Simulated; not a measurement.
Si4+, configuration 1s1.5 2s2 2p6 3d0.5 (fractional occupations, a model configuration). Method: scalar-relativistic Kohn-Sham, BLYP, spin-polarised, spherical densities, finite nucleus; open shells are filled with parallel spins first; Fermi nuclear charge, rms radius 3.1224 fm; computed with a radial shooting solver on a logarithmic mesh with Libxc functionals.

Normalised radial functions P(r) = r R(r), r in bohr:

```
   r/bohr * 1s down, o 2s up (the largest magnitude, 2.71, reaches the edge; | marks zero, & curves that meet)
  0.01342                             |  o       *
  0.01706                             |   o         *
  0.02169                             |   o           *
  0.02757                             |    o             *
  0.03505                             |     o               *
  0.04455                             |     o                 *
  0.05664                             |      o                  *
    0.072                             |     o                    *
  0.09153                             |    o                    *
   0.1164                             |  o                    *
   0.1479                             o                   *
   0.1865                         o   |              *
   0.2371                     o       |        *
   0.3015                  o          |    *
   0.3832               o             | *
   0.4872               o             |*
   0.6193                 o           *
   0.7873                    o        *
    1.001                        o    *
    1.272                           o *
    1.617                            o*
    2.056                             &
    2.614                             &
    3.323                             &
    4.224                             &
     5.37                             &
    6.827                             &
```

1s down: eigenvalue -1904.3 eV, 0 radial nodes, <r> = 0.110 bohr, 90 % of the charge inside 0.197 bohr. 2s up: eigenvalue -208.54 eV, 1 radial node at r = 0.150 bohr, <r> = 0.547 bohr, 90 % of the charge inside 0.859 bohr.

Timing: the calculation behind this took 0.31 s of wall time on one thread (processor not recorded).
